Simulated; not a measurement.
Gas-phase electronic energies from the program, PBE0-D4/def2-TZVP geometries. CCSD(T)/CBS is the MP2 limit (def2-TZVPP, def2-QZVPP) plus CCSD(T) − MP2 in def2-TZVPP, frozen cores. This one scheme is used for every species. Functionals use def2-TZVPP. B3LYP here is the variant with VWN-RPA as its local correlation; programs differ in this. One conformer a species, not always the lowest.

`CB[SiH](O)[SiH3]` + H₂O → `O[SiH](O)[SiH3]` + `BC`  (formal hydrolysis of the Si–B bond)

(1) Is it downhill or uphill in electronic energy at CCSD(T)/CBS, and by how much? (Estimate.)

(2) What do these levels give: B3LYP-D4, ωB97M-V, B2PLYP, B3LYP, SCS-MP2/def2-TZVPP, SCS-MP2/def2-QZVPP? (Best estimate.)

Largest T1 diagnostic among the species: 0.013.

## Answers

(1) Computed: Downhill: ΔE = -122.2 kJ/mol.

(2) The calculation gave: B3LYP-D4 -123.7, ωB97M-V -128.5, B2PLYP -132.6, B3LYP -130.7, SCS-MP2/def2-TZVPP -135.0, SCS-MP2/def2-QZVPP -134.3 kJ/mol.

The D4 term adds +7.0 kJ/mol with B3LYP and +4.3 kJ/mol with PBE0; it sums over pairs of atoms, weighted by their polarisabilities, and B3LYP, whose exchange is more repulsive, gets the larger term. From PBE to PBE0 (25 % exact exchange), in def2-TZVPP and without D4, ΔE moves by −7.2 kJ/mol.

Wall times of runs on species here (3 to 14 atoms): PBE0-D4/def2-TZVPP single point (4 runs), 0.2 to 3.8 s each on 2 to 4 threads; PBE0-D4/def2-TZVP vibrational analysis (3 runs), 0.8 to 72 s each on 2 threads, plus one NVIDIA H100 GPU for one of the runs. They ran on AMD EPYC 7R13 or Arm Neoverse V2 (where recorded). Some hosts and some GPUs were shared, so the times are rough. The program was a development build.
